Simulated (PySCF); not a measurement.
Stationary points of HThN

These are results of PBE0/[Th Stuttgart RSC 1997 with ECP60, N def2-TZVP, H def2-TZVP], scalar-relativistic core potentials, density fitting, no spin–orbit coupling, PySCF, not measurements.

Relaxations began from a few typed shapes. The search is not exhaustive: other isomers or separated fragments can lie lower, and high-lying points may rest on an excited occupation.

**Question.** Which is the lowest minimum found?
A. singlet C∞v: Th–H 2.247 Å, Th–N 1.791 Å; H–Th–N 180.0°
B. singlet Cs: Th–H 2.132 Å, Th–N 1.805 Å; H–Th–N 112.2°

**Answer.** B. The others lie at 41.7 (singlet C∞v, a saddle point) kJ/mol above it.

Formally Th is in oxidation state +4, with 0 electrons left for the f, d and s shells; the Mulliken f population is 0.68.

For the lowest minimum: with an element this heavy the missing spin–orbit coupling can shift these numbers.

Of two timed runs behind this (inputs of 3 atoms), the shorter needed 24 s of wall time and the longer 38 s, on 4 threads (processor not recorded).
